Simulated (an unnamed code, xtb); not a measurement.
Relative energy of two isomers of C5H5FOSe

Structure X: `O=C[C@@H]1C=C(F)C[Se]1`, a singlet. Structure Y: `O=C1CC[Se]C=C1F`, a singlet. Both are isolated molecules in the gas phase, relaxed with PBE-D3(BJ)/def2-SVP; the shapes shown needn't be the lowest conformers.

X (Å):

```csv
atom,x (Å),y (Å),z (Å)
C,-2.2274,1.4842,-0.7366
C,-1.5627,0.5920,0.3079
C,-0.3905,-0.1693,-0.2235
C,-0.5399,-1.4925,-0.4231
C,-1.8088,-2.2010,-0.0563
F,0.4210,-2.2676,-0.9490
O,-2.5720,2.6301,-0.5380
Se,-2.9414,-0.7999,0.7551
H,-2.3950,0.9551,-1.7238
H,-1.3479,1.1940,1.2140
H,0.5443,0.3483,-0.4864
H,-2.2978,-2.6471,-0.9473
H,-1.6201,-3.0109,0.6785
```

Y (Å):

```yaml
atoms:
  - { symbol: C, position_ang: [-0.5851, -1.8590, 0.7448] }
  - { symbol: C, position_ang: [-0.2083, -0.3830, 0.5897] }
  - { symbol: C, position_ang: [-0.8277, 0.3135, -0.6124] }
  - { symbol: C, position_ang: [-0.4131, -2.2399, -1.7670] }
  - { symbol: C, position_ang: [-0.6364, -2.6724, -0.4937] }
  - { symbol: F, position_ang: [-0.8583, -3.9828, -0.2867] }
  - { symbol: O, position_ang: [-0.7631, -2.3665, 1.8458] }
  - { symbol: Se, position_ang: [-0.1914, -0.4556, -2.3149] }
  - { symbol: H, position_ang: [0.9031, -0.3268, 0.5333] }
  - { symbol: H, position_ang: [-0.5089, 0.1169, 1.5332] }
  - { symbol: H, position_ang: [-1.9336, 0.2243, -0.6142] }
  - { symbol: H, position_ang: [-0.5625, 1.3879, -0.6510] }
  - { symbol: H, position_ang: [-0.3707, -2.9863, -2.5767] }
```

Problem. Estimate E(Y) − E(X) at the level CCSD(T)/def2-SVP + ΔMP2/def2-TZVPP.

Solution. Calculated at CCSD(T)/def2-SVP + ΔMP2/def2-TZVPP: E(Y) − E(X) = −14.4 kJ/mol, so structure Y lies lower.

How the difference moves with the method:

```tsv
level	geometry	E(Y) − E(X) (kJ/mol)	departure from the last row (kJ/mol)	job, with rough time for the two
GFN2-xTB	GFN2-xTB	−30.7	−16.3	optimisation
HF/STO-3G	GFN2-xTB	−30.0	−15.6	single point, 0.68 s
r2SCAN-D4/def2-SVP	GFN2-xTB	−35.3	−20.9	single point, 5.3 s
PBE-D3(BJ)/def2-SVP	PBE-D3(BJ)/def2-SVP	−32.8	−18.4	optimisation, 34 s
HF/def2-SVP	PBE-D3(BJ)/def2-SVP	−12.2	+2.2	part of the CCSD(T) run
MP2/def2-SVP	PBE-D3(BJ)/def2-SVP	−18.3	−3.9	part of the CCSD(T) run
CCSD(T)/def2-SVP	PBE-D3(BJ)/def2-SVP	−18.2	−3.8	single point
CCSD(T)/def2-SVP + ΔMP2/def2-TZVPP	PBE-D3(BJ)/def2-SVP	−14.4		single point, 2.5 min
```

As drawn, both hold the same kinds of bond in the same numbers. Structure X has a 5-membered ring, Y a 6-membered ring.

The levels shown agree on the order. The largest departure from CCSD(T)/def2-SVP + ΔMP2/def2-TZVPP is that of r2SCAN-D4/def2-SVP, 20.9 kJ/mol. The last row adds to CCSD(T) the change of the MP2 difference between the two basis sets, here +3.8 kJ/mol.

With thermal terms from frequencies at re-optimised GFN2-xTB minima (ideal gas, soft modes damped towards free rotors, one conformer each, 298.15 K, 1 atm): the zero-point term adds +3.9 kJ/mol; ΔH is −11.8 and ΔG −7.7 kJ/mol.

The correlated steps freeze 16 core orbitals; the filled d shell of Se is correlated, in a basis made for valence electrons. Mirror images aren't counted in ΔG. Codes used: unnamed code, xtb 6.7.1; the last row on 4 threads of Arm Neoverse V1 on a shared host.

Wall times with 13 atoms in the input: unnamed code (10 runs), 0.34 to 64 s each. They ran on 4 threads of Arm Neoverse V1. The times give a sense of scale. The machines were shared with other jobs. The unnamed code was a development build.
